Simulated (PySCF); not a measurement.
**ECD: `C=C1[C@H](Cl)CO[C@@H]1F`, C5H6ClFO**

Molfile (atoms numbered from 1):
```
C5H6ClFO
     RDKit          3D

 14 14  0  0  0  0  0  0  0  0999 V2000
    2.0080    0.1769   -0.1144 C   0  0  0  0  0  0  0  0  0  0  0  0
    0.7033   -0.0147   -0.1387 C   0  0  0  0  0  0  0  0  0  0  0  0
   -0.3850    1.0216   -0.2113 C   0  0  2  0  0  0  0  0  0  0  0  0
   -0.1600    2.3313    0.9729 Cl  0  0  0  0  0  0  0  0  0  0  0  0
   -1.6485    0.1961    0.0725 C   0  0  0  0  0  0  0  0  0  0  0  0
   -1.3264   -1.1207   -0.3535 O   0  0  0  0  0  0  0  0  0  0  0  0
   -0.0051   -1.3495   -0.0547 C   0  0  2  0  0  0  0  0  0  0  0  0
    0.1154   -1.8435    1.2402 F   0  0  0  0  0  0  0  0  0  0  0  0
    2.4271    1.1677   -0.1434 H   0  0  0  0  0  0  0  0  0  0  0  0
    2.6947   -0.6481   -0.0453 H   0  0  0  0  0  0  0  0  0  0  0  0
   -0.4197    1.4950   -1.1958 H   0  0  0  0  0  0  0  0  0  0  0  0
   -1.8734    0.2042    1.1460 H   0  0  0  0  0  0  0  0  0  0  0  0
   -2.5232    0.5188   -0.4903 H   0  0  0  0  0  0  0  0  0  0  0  0
    0.3922   -2.1354   -0.7064 H   0  0  0  0  0  0  0  0  0  0  0  0
  1  2  2  0
  2  3  1  0
  3  4  1  0
  3  5  1  0
  5  6  1  0
  6  7  1  0
  7  8  1  0
  7  2  1  0
  1  9  1  0
  1 10  1  0
  3 11  1  6
  5 12  1  0
  5 13  1  0
  7 14  1  6
M  END
```

Computed, not measured: TDDFT CAM-B3LYP/def2-SVPD circular dichroism and optical rotation, one conformer, gas phase (PySCF 2.14.0). Geometry: GFN2-xTB.

Assign R or S to each stereocentre.

C3 S, C7 R.

Which excitations and rotatory strengths does the calculation give?

Rotatory strengths R in 10⁻⁴⁰ esu² cm², velocity form and length form (origin at the centre of mass); f in length form.
| state | E (eV) | λ (nm) | f | R (velocity) | R (length) | main |
| --- | --- | --- | --- | --- | --- | --- |
| 1 | 6.39 | 194 | 0.106 | -59.5 | -60.1 | HOMO→LUMO 0.71, HOMO−1→LUMO 0.16 |
| 2 | 6.72 | 184 | 0.050 | +22.4 | +23.3 | HOMO−1→LUMO 0.67, HOMO→LUMO 0.14 |
| 3 | 7.06 | 176 | 0.086 | +11.2 | +11.5 | HOMO−2→LUMO 0.69, HOMO→LUMO 0.11 |
| 4 | 7.34 | 169 | 0.002 | +5.4 | +4.8 | HOMO−3→LUMO 0.51, HOMO→LUMO+1 0.20 |
| 5 | 7.47 | 166 | 0.030 | +6.5 | +6.6 | HOMO−3→LUMO 0.38, HOMO→LUMO+1 0.32 |
| 6 | 7.73 | 160 | 0.002 | +1.4 | +0.9 | HOMO−4→LUMO 0.34, HOMO→LUMO+1 0.32 |
| 7 | 8.00 | 155 | 0.020 | +28.5 | +23.8 | HOMO→LUMO+2 0.71 |
| 8 | 8.09 | 153 | 0.002 | -6.7 | -6.2 | HOMO−1→LUMO+1 0.38, HOMO−4→LUMO 0.20 |

Among the states computed, the strongest CD band (largest |R|) is state 1. The largest dissymmetry factor in size, g = 4R/(D+G), with D and G the electric and magnetic dipole strengths, is -0.039 for state 8 (velocity form, f = 0.002), among bands with |R| over 0.5. The mirror image has the same energies and oscillator strengths and all R with the opposite sign.

The PySCF run behind this (14 atoms in its input) took 2.3 min on one thread of Arm Neoverse N1, with a peak memory of 1 GiB. The host was shared with other jobs.
